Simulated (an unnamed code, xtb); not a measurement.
Highest harmonic wavenumber: GFN2-xTB against PBE0 for 6 heavy main-group (beyond krypton) species (cm⁻¹; each level at its own relaxed geometries; xtb for GFN2-xTB; the unnamed code for the rest; where no basis is named, def2-TZVP with def2 ECPs; DFT functionals carry a dispersion term only where D3 is named).

| species | quantity | GFN2-xTB | PBE | PBE0 | GFN2-xTB − PBE0 |
|---|---|---|---|---|---|
| [SnF3]+, singlet | highest mode | 375 | 704 | 758 | -383 |
| [TeCl3]+, singlet | highest mode | 389 | 398 | 427 | -38 |
| [SnI3]+, singlet | highest mode | 228 | 243 | 259 | -31 |
| GeI4, singlet | highest mode | 258 | 253 | 270 | -12 |
| SbI3, singlet | highest mode | 205 | 185 | 198 | +8 |
| SiI2, singlet | highest mode | 374 | 333 | 348 | +26 |

Over these rows GFN2-xTB lies above PBE0 in 2 and below it in 4. Mean signed difference -71.9 cm⁻¹ (median -21.6), mean absolute 83.0 cm⁻¹. Range: -383 ([SnF3]+, singlet) to +26 (SiI2, singlet); nearest: SbI3, singlet.

Modes are matched by rank, not by symmetry. PBE0 is itself an approximate functional, so these are differences between two approximations. How the rows were picked: each rests on the lowest structure that PBE0 found for a species, here main-group singlets alone with hydrogen on one element at most, and only if it has the bonds drawn (isomer and cluster sets apart). 28 such values of this class stand on points that pass the checks (modes over 15 cm⁻¹, clear bonding, no singlet with degenerate open orbitals and, where defined, T1 under 0.022 for singlets or 0.03 for open shells and <S²> within 0.1 of the pure value); species with a large T1 in CCSD(T) are not taken. For 22 of them GFN2-xTB reaches like points (same bonds, angles within 12°, torsions within 30°, angle sums at three-coordinate atoms within 8°) that pass too; the other 6 are left out, so the spread may be understated. These 6, one a species, are a random draw from those not tabulated elsewhere. Differences are taken before rounding.
